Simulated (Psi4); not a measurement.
CH$_{4}$OZn, singlet, geometry from GFN2-xTB (such geometries of metal compounds can be far from the true shape).

The Psi4 input:
```
memory 2 GB

molecule mol {
0 1
Zn   -0.017256    0.014696    0.176109
C    -0.169991    1.585298   -1.038686
H    -0.894382    2.312936   -0.697578
H    -0.478570    1.232777   -2.016775
H     0.783222    2.088236   -1.145615
O     0.232777   -1.667910    0.450131
H     0.265150   -2.243340    1.207772
}

set {
  basis sto-3g
  reference rhf
}

energy('scf')
print_variables()
```

Task: What total energy does HF/STO-3G run with Psi4 give?

Result: -1870.8332 Eh

Task: Predict the dipole moment from HF/STO-3G.

Result: 0.96 D

Task: What nuclear repulsion energy does HF/STO-3G give?

Result: 171.6801 Eh

Task: Estimate the number of basis functions that HF/STO-3G returns for this input.

Result: 32
